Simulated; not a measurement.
Reaction (formal exchange of groups at the Si–C bond): `OC[SiH2]S` + `CS[SiH3]` → `[SiH3]S[SiH2]S` + ethanol

Computed with an electronic-structure code on PBE0-D4/def2-TZVP structures; ΔE is electronic, products minus reactants. CCSD(T)/CBS is the MP2 limit (def2-TZVPP, def2-QZVPP) plus CCSD(T) − MP2 in def2-TZVPP, frozen cores. One conformer a species, not always the lowest.

```tsv
level	ΔE (kcal/mol)
HF/def2-TZVPP	-24.0
MP2/def2-QZVPP	-25.9
```

Q: What does CCSD(T)/CBS give? (Best estimate.)

A: Computed: -24.9 kcal/mol. The listed levels differ from it by 0.9, -1.0 kcal/mol.

Largest T1 diagnostic among the species: 0.012.

From PBE to PBE0 (25 % exact exchange), in def2-TZVPP and without D4, ΔE moves by −0.8 kcal/mol. The D4 term adds −1.2 kcal/mol with B3LYP and −0.7 kcal/mol with PBE0; it sums over pairs of atoms, weighted by their polarisabilities, and B3LYP, whose exchange is more repulsive, gets the larger term.

B3LYP here is the variant with VWN-RPA as its local correlation; programs differ in this.

CCSD(T)/CBS has its own doubt, a few kJ/mol and more with outer-core shells, so smaller differences from it don't rank the levels.

Wall-clock times of runs on species here (9 to 10 atoms): PBE0-D4/def2-TZVPP single point (4 runs), 1.2 to 2.4 s each; PBE0-D4/def2-TZVP vibrational analysis (3 runs), 39 to 94 s each. They ran on 2 to 4 threads of Arm Neoverse V2 or Intel Xeon Platinum 8559C (where recorded). Some hosts were shared with other jobs. The program was a development build.
